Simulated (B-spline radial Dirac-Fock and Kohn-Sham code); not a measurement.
**Ionisation of each subshell: Bk³⁺**

System: berkelium as Bk³⁺, configuration [Rn] 5f6 6d2 (an excited configuration); nuclear rms radius 5.8153 fm (A = 247).

These are calculated numbers from a radial B-spline solver; the model is Dirac-Fock energy differences between relaxed states, corrected for Breit and QED terms. Electron correlation is not included. Energies are counted from the vacuum level.

All terms are in eV, carry their sign (relaxation lowers the binding energy) and add up to the binding energy; ⟨r⟩ is the mean radius of the orbital in the initial state.

```csv
subshell,−ε (Koopmans),relaxation,Gaunt,retardation,QED,binding energy,⟨r⟩ (bohr)
K,132595.4,-109.77,-640.76,62.36,-309.87,131597.4,0.013
L1,25508.0,-65.67,-80.18,6.36,-53.11,25315.4,0.052
L2,24619.1,-71.93,-134.55,12.24,-5.58,24419.3,0.042
L3,19617.8,-64.69,-82.71,20.32,-7.25,19483.5,0.053
M1,6669.0,-37.46,-16.23,1.32,-12.47,6604.1,0.136
M2,6263.7,-39.22,-27.07,1.97,-1.69,6197.7,0.127
M3,5084.4,-35.23,-16.11,4.18,-1.99,5035.2,0.147
M4,4454.4,-39.18,-12.02,1.20,0.83,4405.2,0.126
M5,4224.4,-37.90,-8.46,1.31,0.27,4179.6,0.132
N1,1829.8,-17.86,-3.82,0.31,-3.37,1805.1,0.293
N2,1642.8,-18.09,-6.48,0.44,-0.38,1618.3,0.291
N3,1323.3,-16.01,-3.45,1.02,-0.47,1304.4,0.327
N4,1027.4,-16.41,-2.03,0.16,0.25,1009.4,0.322
N5,969.5,-15.82,-1.16,0.20,0.11,952.8,0.333
N6,579.2,-16.90,0.03,-0.11,0.24,562.5,0.318
N7,563.7,-16.58,0.42,-0.10,0.19,547.6,0.324
O1,463.3,-7.44,-0.85,0.06,-0.87,454.2,0.605
O2,385.3,-7.15,-1.43,0.08,-0.07,376.7,0.625
O3,305.1,-6.08,-0.67,0.23,-0.09,298.5,0.700
O4,187.3,-5.36,-0.24,0.01,0.07,181.7,0.770
O5,174.9,-5.05,-0.06,0.02,0.04,169.8,0.797
"O6,7",48.82,-3.04,0.17,-0.03,0.04,45.95,1.093
P1,101.4,-1.69,-0.16,0.01,-0.19,99.41,1.310
P2,74.98,-1.46,-0.25,0.01,-0.01,73.27,1.426
P3,59.53,-1.01,-0.09,0.04,-0.01,58.46,1.632
"P4,5",30.38,-0.35,0.00,0.00,0.01,30.03,2.277
```

For the deepest level, K (1s), the Breit terms make up -0.440 % of the binding energy, QED -0.235 % and orbital relaxation -0.083 %.

Spin-orbit splittings: 2p 4935.8 eV, 3p 1162.4 eV, 3d 225.6 eV, 4p 313.9 eV, 4d 56.61 eV, 4f 14.89 eV, 5p 78.20 eV, 5d 11.91 eV.
